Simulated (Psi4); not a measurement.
C₄H₁₂Cl₂In₂, singlet, geometry from GFN2-xTB (such geometries of metal compounds can be far from the true shape) (all electrons, no relativity); SVWN/STO-3G (Psi4).

Input for Psi4:
```
memory 2 GB

molecule mol {
0 1
In    1.890962   -0.004881    0.010054
In   -1.889913    0.004712   -0.009136
Cl    0.004101    1.691396   -0.004087
C     2.476775   -0.008245    2.152260
H     2.945778   -0.957346    2.402569
H     1.573168    0.123747    2.744838
H     3.169306    0.806158    2.352076
C     2.504888   -0.004358   -2.124240
H     3.151695   -0.855016   -2.326504
H     3.031311    0.919056   -2.355580
H     1.603127   -0.075733   -2.729942
Cl   -0.003799   -1.691978   -0.002805
C    -2.497765    0.012194    2.126949
H    -3.208675   -0.788534    2.317135
H    -2.950329    0.969968    2.374702
H    -1.603493   -0.139346    2.728977
C    -2.489530    0.002205   -2.147251
H    -3.014954   -0.921288   -2.380643
H    -1.584527    0.072960   -2.748125
H    -3.135159    0.852796   -2.353631
no_reorient
}

set {
  basis sto-3g
  reference rks
  scf_type pk
}

energy('svwn')
print_variables()
```

Output, abridged:

```
   => Loading Basis Set <=

    Name: STO-3G
    Role: ORBITAL
    Keyword: BASIS

         ---------------------------------------------------------
                                   SCF
               by Justin Turney, Rob Parrish, Andy Simmonett
                          and Daniel G. A. Smith
                              RKS Reference
         ---------------------------------------------------------

  ==> Geometry <==

    Molecular point group: c1
    Full point group: C1

    Geometry (in Angstrom), charge = 0, multiplicity = 1:

       Center              X                  Y                   Z               Mass
    ------------   -----------------  -----------------  -----------------  -----------------
         IN           1.890849225436    -0.004851157377     0.010100779548   114.903878776000
         IN          -1.890025774564     0.004741842623    -0.009089220452   114.903878776000
         CL           0.003988225436     1.691425842623    -0.004040220452    34.968852682000
         C            2.476662225436    -0.008215157377     2.152306779548    12.000000000000
         H            2.945665225436    -0.957316157377     2.402615779548     1.007825032230
         H            1.573055225436     0.123776842623     2.744884779548     1.007825032230
         H            3.169193225436     0.806187842623     2.352122779548     1.007825032230
         C            2.504775225436    -0.004328157377    -2.124193220452    12.000000000000
         H            3.151582225436    -0.854986157377    -2.326457220452     1.007825032230
         H            3.031198225436     0.919085842623    -2.355533220452     1.007825032230
         H            1.603014225436    -0.075703157377    -2.729895220452     1.007825032230
         CL          -0.003911774564    -1.691948157377    -0.002758220452    34.968852682000
         C           -2.497877774564     0.012223842623     2.126995779548    12.000000000000
         H           -3.208787774564    -0.788504157377     2.317181779548     1.007825032230
         H           -2.950441774564     0.969997842623     2.374748779548     1.007825032230
         H           -1.603605774564    -0.139316157377     2.729023779548     1.007825032230
         C           -2.489642774564     0.002234842623    -2.147204220452    12.000000000000
         H           -3.015066774564    -0.921258157377    -2.380596220452     1.007825032230
         H           -1.584639774564     0.072989842623    -2.748078220452     1.007825032230
         H           -3.135271774564     0.852825842623    -2.353584220452     1.007825032230

  Running in c1 symmetry.

  Rotational constants: A =      0.03365  B =      0.01193  C =      0.01124 [cm^-1]
  Rotational constants: A =   1008.89510  B =    357.77968  C =    336.82604 [MHz]
  Nuclear repulsion = 1914.627104968019694

  Charge       = 0
  Multiplicity = 1
  Electrons    = 168
  Nalpha       = 84
  Nbeta        = 84

  ==> Algorithm <==

  SCF Algorithm Type is PK.
  DIIS enabled.
  MOM disabled.
  Fractional occupation disabled.
  Guess Type is SAD.
  Energy threshold   = 1.00e-06
  Density threshold  = 1.00e-06
  Integral threshold = 1.00e-12

  ==> Primary Basis <==

  Basis Set: STO-3G
    Blend: STO-3G
    Number of shells: 56
    Number of basis functions: 104
    Number of Cartesian functions: 108
    Spherical Harmonics?: true
    Max angular momentum: 2

  ==> DFT Potential <==

   => LibXC <=

    Version 7.1.2
    S. Lehtola, C. Steigemann, M. J. T. Oliveira, and M. A. L. Marques,  SoftwareX 7, 1–5 (2018) (10.1016/j.softx.2017.11.002)

   => Composite Functional: SVWN <=

    Slater exchange
    Vosko, Wilk & Nusair (VWN5_RPA)
    P. A. M. Dirac,  Math. Proc. Cambridge Philos. Soc. 26, 376 (1930) (10.1017/S0305004100016108)
    F. Bloch,  Z. Phys. 57, 545 (1929) (10.1007/BF01340281)
    S. H. Vosko, L. Wilk, and M. Nusair,  Can. J. Phys. 58, 1200 (1980) (10.1139/p80-159)

    Deriv               =              1
[...]

  Using in-core PK algorithm.
   Calculation information:
      Number of atoms:                  20
      Number of AO shells:              56
      Number of primitives:            168
      Number of atomic orbitals:       108
      Number of basis functions:       104

      Integral cutoff                 1.00e-12
      Number of threads:                 1

  Performing in-core PK
  Using 29817060 doubles for integral storage.
  We computed 723408 shell quartets total.
  Whereas there are 1274406 unique shell quartets.

  ==> DiskJK: Disk-Based J/K Matrices <==

    J tasked:                  Yes
    K tasked:                   No
    wK tasked:                  No
    Schwarz Cutoff:          1E-12

  Minimum eigenvalue in the overlap matrix is 2.3188089978E-01.
  Reciprocal condition number of the overlap matrix is 9.9269632019E-02.
    Using symmetric orthogonalization.

  ==> Pre-Iterations <==

  SCF Guess: Superposition of Atomic Densities via on-the-fly atomic UHF (no occupation information).

   -------------------------
    Irrep   Nso     Nmo
   -------------------------
     A        104     104
   -------------------------
    Total     104     104
   -------------------------

  ==> Iterations <==

                        Total Energy        Delta E     RMS |[F,P]|

   @RKS iter SAD: -12419.36579542859181   -1.24194e+04   0.00000e+00
   @RKS iter   1: -12425.12863445533731   -5.76284e+00   7.56005e-03 ADIIS/DIIS
   @RKS iter   2: -12423.50760582679504    1.62103e+00   1.63879e-02 ADIIS/DIIS
   @RKS iter   3: -12425.72502354077369   -2.21742e+00   1.37613e-03 ADIIS/DIIS
   @RKS iter   4: -12425.75231868276023   -2.72951e-02   4.74798e-04 ADIIS/DIIS
   @RKS iter   5: -12425.75530670219268   -2.98802e-03   7.17470e-05 DIIS
   @RKS iter   6: -12425.75537691236786   -7.02102e-05   6.25748e-06 DIIS
   @RKS iter   7: -12425.75537717898260   -2.66615e-07   4.18127e-06 DIIS
   @RKS iter   8: -12425.75537730936958   -1.30387e-07   3.06511e-07 DIIS
  Energy and wave function converged.

  ==> Post-Iterations <==

   Electrons on quadrature grid:
      Ntotal   =  167.9999885415 ; deviation = -1.146e-05

    Orbital Energies [Eh]
    ---------------------

    Doubly Occupied:

[...]
    Virtual:

[...]
    Final Occupation by Irrep:
              A
    DOCC [    84 ]
    NA   [    84 ]
    NB   [    84 ]

  @RKS Final Energy: -12425.75537730936958

   => Energetics <=

    Nuclear Repulsion Energy =           1914.6271049680196938
    One-Electron Energy =              -21032.6700703291171521
    Two-Electron Energy =                7075.8057591394745032
    DFT Exchange-Correlation Energy =    -383.5181710877453725
    Empirical Dispersion Energy =           0.0000000000000000
    VV10 Nonlocal Energy =                  0.0000000000000000
    Total Energy =                     -12425.7553773093695781

Computation Completed

Properties will be evaluated at   0.000000,   0.000000,   0.000000 [a0]

Properties computed using the SCF density matrix

 Multipole Moments:

 ------------------------------------------------------------------------------------
     Multipole            Electronic (a.u.)      Nuclear  (a.u.)        Total (a.u.)
 ------------------------------------------------------------------------------------

 L = 1.  Multiply by 2.5417464519 to convert [e a0] to [Debye]
 Dipole X            :          0.0395839           -0.0358200            0.0037639
 Dipole Y            :         -0.0091793            0.0095177            0.0003384
 Dipole Z            :         -0.0123234            0.0148475            0.0025241
 Magnitude           :                                                    0.0045445

 ------------------------------------------------------------------------------------

  Variable Map:
  ----------------------------------------------------------------------------
[...]
  Array Variable Map:
  ----------------------------------------------------------------------------
[...]
[...]
```
